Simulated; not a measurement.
input.yaml

```yaml
crystal:
  periodic: [false, false, false]
  atoms:
    - { symbol: Ge, position_ang: [-0.276733, 1.0e-06, 0.362985] }
    - { symbol: H, position_ang: [0.978925, 3.5e-05, 1.435215] }
    - { symbol: F, position_ang: [1.759957, -4.3e-05, 0.278107] }
    - { symbol: Cl, position_ang: [-0.888713, 1.759563, -0.795686] }
    - { symbol: Cl, position_ang: [-0.888637, -1.759557, -0.795723] }
basis:
  gaussian: { orbitals: def2-mTZVP }
hamiltonian:
  xc: blyp
  dispersion: d4
md:
  timestep: 0.5
  n_steps: 200
  ensemble: nve
  temperature: 300.0
  initial_velocities: maxwell_boltzmann
  seed: 2857
```

Command:

```bash
$ dft run input.yaml --threads 4 --pin off --max-ram 5120MiB --backend cpu --events-out ev --progress --plain --runs-dir out
```

Hardware: 4 threads of Arm Neoverse V2 (shared host).

Question: Roughly how long does this run take, and how much memory?

Answer: 2.5 min, with a peak of 0.15 GiB, for 201 ionic steps.
